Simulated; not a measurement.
All-electron atom: Fr2+ in [Hg] 6p5 (the NIST ground configuration).

All-electron calculation, scalar-relativistic Kohn-Sham, B86b exchange with PBE correlation, spin-polarised, spherical densities, finite nucleus; open shells are filled with parallel spins first (spin-orbit coupling, left out, can overturn this in heavy ions); Fermi nuclear charge, rms radius 5.6951 fm. Program: a radial shooting solver on a logarithmic mesh with Libxc functionals.

Energy parts (hartree):
total: -24249.0300
kinetic: 27893.5964
electron-nucleus: -60837.7357
Hartree: 9123.9544
exchange-correlation: -428.8451

Orbitals (lengths in bohr, moments of r in powers of bohr; <r^-3> diverges for s and p1/2):
orbital  occ.  eigenvalue (hartree)      <r>  <r^-3>
1s up       1             -3723.916  0.01480       -
1s down     1             -3723.915  0.01480       -
2s up       1             -681.8121  0.06222       -
2s down     1             -681.8117  0.06222       -
2p up       3             -576.7137  0.05719   37590
2p down     3             -576.7130  0.05719   37590
3s up       1             -168.6449   0.1605       -
3s down     1             -168.6443   0.1605       -
3p up       3             -139.0070   0.1635    8922
3p down     3             -139.0063   0.1635    8922
3d up       5             -110.9947   0.1484    1039
3d down     5             -110.9940   0.1484    1039
4s up       1             -41.25595   0.3502       -
4s down     1             -41.25491   0.3502       -
4p up       3             -31.55014   0.3750    2270
4p down     3             -31.54905   0.3750    2270
4d up       5             -21.01178   0.3913   237.7
4d down     5             -21.01056   0.3913   237.7
4f up       7              -9.57348   0.3971   51.10
4f down     7              -9.57215   0.3971   51.10
5s up       1              -8.73848   0.7499       -
5s down     1              -8.73559   0.7500       -
5p up       3              -5.87210   0.8473   484.8
5p down     3              -5.86933   0.8471   484.8
5d up       5              -2.71227    1.033   38.33
5d down     5              -2.70717    1.031   38.44
6s up       1              -1.62207    1.737       -
6s down     1              -1.59855    1.733       -
6p up       3              -0.99861    2.145   67.62
6p down     2              -0.97214    2.150   67.67

The highest occupied level is 6p down at -26.453 eV. For comparison, the ionisation energy in NIST's Atomic Spectra Database is 34 eV (semi-empirical). In exact Kohn-Sham theory the highest level is minus the ionisation energy, but local and semilocal functionals leave it too shallow, through self-interaction and a potential that decays too fast; potentials with the right tail come closer. Summed over all electrons, <r^2> = 57.00 bohr^2, which gives a Langevin (diamagnetic) susceptibility term of -45.1 x 10^-6 cm^3/mol. The electron density at the nucleus is 4.46e+06 e/bohr^3 (large components only). The spin density at the nucleus is -7.589 e/bohr^3 (1s -0.741, 2s 0.247, 3s 0.275, 4s 0.161, 5s 0.637, 6s -8.167). The density falls to 0.001 e/bohr^3 at r = 3.97 bohr.

Run on one thread of a shared host, so times are rough (Intel(R) Xeon(R) Platinum 8488C): 0.3 s of CPU time, 0.32 s wall, 15 iterations on 2299 mesh points.
